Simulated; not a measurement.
Pulling on the Ga1–H2 bond in ClFGaH (SMILES [F][GaH][Cl]) (multiplicity 1 held, fragments rigid). Energies count from the point at 1.542 Å.
Geometry at that point (charge 0, multiplicity 1):
```xyz
4

Ga    -0.4204     0.0949    -0.3452
H     -1.6104    -0.4186    -1.1800
F     -0.0046     1.7996    -0.3318
Cl     0.8637    -1.1012     0.8746
```

Restricted levels (R-, RO-) in cc, def2 and unpolarised 6-31G sets keep to the state of the molecule at rest. Unrestricted levels (U-) break spin symmetry where that is lower. Active spaces are followed from a long bond inwards. Levels need not reach the same state.

Cores are frozen in the correlated methods. Filled d and f shells under p-block atoms count as core.

Programs: an electronic-structure code with Gaussian orbitals. Values without a source in brackets are computed.

```json
[
 {"level": "U-HF/def2-SVP", "energy at R = 4.933 Å (eV)": "2.800"},
 {"level": "R-MP2/def2-SVP", "energy at R = 4.933 Å (eV)": "___"},
 {"level": "U-CCSD/def2-SVP", "energy at R = 4.933 Å (eV)": "3.501"},
 {"level": "R-CCSD(T)/def2-SVP", "energy at R = 4.933 Å (eV)": "3.253"},
 {"level": "U-CCSD(T)/def2-SVP", "energy at R = 4.933 Å (eV)": "3.495"},
 {"level": "R-CCSDT/def2-SVP", "energy at R = 4.933 Å (eV)": "3.535"},
 {"level": "R-CCSDT(Q)/def2-SVP", "energy at R = 4.933 Å (eV)": "3.483"},
 {"level": "FIC-NEVPT4(SD) on CASSCF(2,2)/def2-SVP", "energy at R = 4.933 Å (eV)": "3.496"},
 {"level": "FIC-MRCISD+Q on CASSCF(2,2)/def2-SVP", "energy at R = 4.933 Å (eV)": "3.527"}
]
```

At this long bond R-CCSD(T) falls too low (3.253 eV, against 3.495 eV from U-CCSD(T) and 3.527 eV from FIC-MRCISD+Q), which is a failure of the method on a closed-shell reference and not the bond's true energy.

Problem. Some entries are withheld; supply them.

Solution. 
- R-MP2/def2-SVP, energy at R = 4.933 Å (eV): 4.639

Doubts at one or more of the structures used: a spin-contaminated determinant (U-HF/def2-SVP, U-CCSD/def2-SVP, U-CCSD(T)/def2-SVP); a restricted determinant that unrestricted orbitals would lower (R-MP2/def2-SVP, R-CCSD(T)/def2-SVP, R-CCSDT/def2-SVP, R-CCSDT(Q)/def2-SVP); other coupled-cluster roots lie near (R-CCSD(T)/def2-SVP, R-CCSDT/def2-SVP, R-CCSDT(Q)/def2-SVP).
